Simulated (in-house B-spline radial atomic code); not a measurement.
## Response and correlation of U³²⁺

Closed shell [Kr] 4d10 4f14. Computed with an all-electron radial atomic-structure program (B-spline basis): Dirac-Hartree-Fock, relativistic RPA (time-dependent Dirac-Hartree-Fock) for the response and second-order many-body perturbation theory for correlation, no-pair Dirac-Coulomb Hamiltonian, finite nucleus.

```json
{"multipole (bohr³, bohr⁵, bohr⁷)": "dipole", "uncoupled": "0.031691", "coupled RPA": "0.030095"}
{"multipole (bohr³, bohr⁵, bohr⁷)": "quadrupole", "uncoupled": "0.0066544", "coupled RPA": "?"}
{"multipole (bohr³, bohr⁵, bohr⁷)": "octupole", "uncoupled": "0.0020879", "coupled RPA": "0.0023353"}
```

(1) What is the coupled quadrupole polarisability?

(2) Which subshells carry the dipole polarisability?

(3) What does the dipole shielding factor come to?

Dipole polarisability at imaginary frequency:

```json
{"u (Eh)": "0", "α(iu) (bohr³)": "0.0301"}
{"u (Eh)": "9.48", "α(iu) (bohr³)": "0.02678"}
{"u (Eh)": "28.4", "α(iu) (bohr³)": "0.01562"}
{"u (Eh)": "56.9", "α(iu) (bohr³)": "0.007283"}
{"u (Eh)": "94.8", "α(iu) (bohr³)": "0.00349"}
{"u (Eh)": "190", "α(iu) (bohr³)": "0.001119"}
{"u (Eh)": "379", "α(iu) (bohr³)": "0.0003291"}
{"u (Eh)": "948", "α(iu) (bohr³)": "5.889e-05"}
```

(4) What dispersion coefficients follow for two such ions (the dispersion part alone)?

Second-order correlation energy by the highest angular momentum of the excited pair (hartree): s -0.03794, p -0.2782, d -0.6989, f -1.219, g -1.095, h -0.4171, i -0.1978, k -0.09983.

(5) What is the second-order correlation energy at the partial-wave limit?

Answers

(1) 0.0070368 atomic units, +6 % against the uncoupled value.

(2) 4f7/2 45.3 %, 4f5/2 32.9 %, 4d5/2 9.3 %.

(3) The dipole shielding factor is 0.653, against the exact N/Z = 60/92 = 0.652 of the non-relativistic theorem.

(4) C6 = (3/π)∫α(iu)²du = 0.02043 hartree·bohr⁶ and C8 = 0.0221 hartree·bohr⁸.

(5) The listed waves sum to -4.0448 hartree; extrapolating the increments as (l + 1/2)⁻⁴ gives -4.2488 hartree, -1.93 eV per electron.

Timing: the run behind this took 14 s of wall time on one thread (processor not recorded).
